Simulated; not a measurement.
Cost against result

Saddle point of CH8OSi2, closed shell (CH₄Si ([CH3][SiH]) + SiH₄O ([OH][SiH3]) → CH₈OSi₂ ([CH3][SiH2][O][SiH3]); bonds formed: Si1–H3; dative contacts that become bonds: Si1–O4; bonds broken: H3–O4), PBE0-D4/def2-TZVP structure:

```
atom    x (Å)    y (Å)    z (Å)
 Si1   1.3113  -0.9096   0.0149
  C2   1.5186   0.9569   0.1275
  H3   0.0899  -1.6360  -0.8558
  O4  -0.5902  -1.1769   0.0221
 Si5  -1.9027  -0.1795  -0.2374
  H6   1.6609  -1.3934   1.3936
  H7   2.5837   1.1835   0.2419
  H8   1.0039   1.3673   1.0011
  H9   1.1683   1.4686  -0.7709
 H10  -1.7042   0.5931  -1.4905
 H11  -2.0260   0.7513   0.9105
 H12  -3.1137  -1.0251  -0.3569
```

Barriers are electronic and count from the start structure reached by relaxing down the imaginary mode.

Computed with an electronic-structure code (basis: as named in each row); correlated methods freeze the cores. B3LYP uses VWN-RPA correlation. Extrapolation: Hartree–Fock as exp(−7.88 √X), correlation as X^−2.97.

Times are rough, for one single point on 4 threads of a shared host (AMD EPYC).

The estimate by CCSD(T) at an estimated basis limit (MP2 extrapolated from triple and quadruple zeta, plus CCSD(T) − MP2 in triple zeta) is 0.762 eV.

| method | basis | time (s) | barrier (eV) | method less estimate |
| --- | --- | --- | --- | --- |
| HF | STO-3G | under 1 | 2.088 | 1.326 |
| PBE-D4 | STO-3G | 2 | 0.434 | -0.328 |
| SPW92 | def2-SVP | 2 | 0.391 | -0.371 |
| B3LYP-D4 | 6-31G | 3 | 1.072 | 0.310 |
| PBE-D4 | def2-SVP | 4 | 0.499 | -0.263 |
| PBE0-D4 | def2-SVP | 4 | 0.705 | -0.057 |
| SPW92 | def2-TZVPP | 5 | 0.362 | -0.400 |
| BHLYP-D4 | def2-TZVPP | 7 | 0.909 | 0.147 |
| PBE-D4 | def2-TZVPP | 8 | 0.466 | -0.296 |
| B3LYP-D4 | def2-TZVPP | 8 | 0.696 | -0.066 |
| PBE0-D4 | def2-TZVPP | 9 | 0.647 | -0.114 |
| CAM-B3LYP-D4 | def2-TZVPP | 9 | 0.748 | -0.014 |
| BLYP-D4 | def2-TZVPP | 10 | 0.565 | -0.197 |
| wB97M-V | def2-SVP | 10 | 0.835 | 0.074 |
| r2SCAN-D4 | def2-TZVPP | 11 | 0.496 | -0.266 |
| r2SCAN0-D4 | def2-TZVPP | 11 | 0.661 | -0.100 |
| CCSD(T) | def2-SVP | 14 | 0.909 | 0.147 |
| B2PLYP | def2-TZVPP | 15 | 0.687 | -0.075 |
| B97M-V | def2-TZVPP | 17 | 0.672 | -0.090 |
| wB97M-V | def2-TZVPP | 18 | 0.799 | 0.037 |
| PBE-QIDH | def2-TZVPP | 18 | 0.726 | -0.036 |
| RPA on PBE | def2-TZVPP | 18 | 0.760 | -0.002 |
| wB97X-V | def2-TZVPP | 20 | 0.758 | -0.003 |
| MP2 | def2-QZVPP | 80 | 0.669 | -0.093 |
| CCSD(T) | def2-TZVPP | 270 | 0.779 | 0.018 |

All methods are single points on the PBE0-D4 structures.

No T1 diagnostic of these runs exceeds 0.014. The restricted Hartree–Fock reference is unstable towards an unrestricted one at one or more of these structures.

Losses and insertions of silylenes and their heavier kin drive the gas-phase chemistry of silicon and germanium vapour deposition.

Labels in which every atom is bracketed show which atoms are joined, not bond orders.
